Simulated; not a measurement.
## Energy profile

The step: SiNH₅O ([NH2][SiH2][OH]) + CH₄ → CH₆OSi ([CH3][SiH2][OH]) + NH₃; bonds formed: Si1–C7, N2–H6; bonds broken: Si1–N2, H6–C7 (atoms numbered as in the saddle structure below).

Si1  (0.248, 0.798, 0.056)
N2  (-1.047, -0.274, 0.877)
H3  (1.545, 0.619, 0.741)
H4  (-0.054, 1.089, -1.371)
O5  (-0.130, 2.294, 0.738)
H6  (-0.380, -1.013, 0.239)
C7  (0.723, -1.284, -0.804)
H8  (-1.999, -0.159, 0.554)
H9  (-1.025, -0.295, 1.889)
H10  (-0.691, 2.865, 0.212)
H11  (1.154, -2.111, -0.222)
H12  (1.569, -0.817, -1.318)
H13  (0.088, -1.712, -1.591)
(Å)

Electronic energies by CCSD(T) at an estimated basis limit (MP2 extrapolated from triple and quadruple zeta, plus CCSD(T) − MP2 in triple zeta), on PBE0-D4/def2-TZVP structures; CH$_{9}$NOSi, closed shell; no counterpoise correction. Program: an electronic-structure code. Basis: def2-TZVPP and def2-QZVPP. Cores are frozen in the correlated methods. Extrapolation: Hartree–Fock as exp(−7.88 √X), correlation as X^−2.97.

(1) Give the profile in eV, counted from the separated reactants. (Judge from chemistry; the value comes from the calculation.)

T1 diagnostic: at most 0.011.

## Answers

(1) By the calculation:
```csv
point,eV
"separated: SiNH$_{5}$O (linked as [NH2][SiH2][OH]; Si1, N2, H3, H4, O5, H8, H9, H10; singlet) + CH$_{4}$ (H6, C7, H11, H12, H13; singlet)",0.000
start structure,-0.039
saddle,2.768
end structure,0.542
"separated: CH$_{6}$OSi (linked as [CH3][SiH2][OH]; Si1, H3, H4, O5, C7, H10, H11, H12, H13; singlet) + NH$_{3}$ (N2, H6, H8, H9; singlet)",0.685
```

For scale, one of the runs: CCSD(T)/def2-TZVPP, 261 basis functions, launched by `dft run in.yaml --threads 4 --pin off --events-out ev --progress --plain --max-ram 9574MiB`. The run took 2.9 min on 4 CPU threads of an Intel Xeon (shared host), with 6.3 GiB of host memory at its peak.
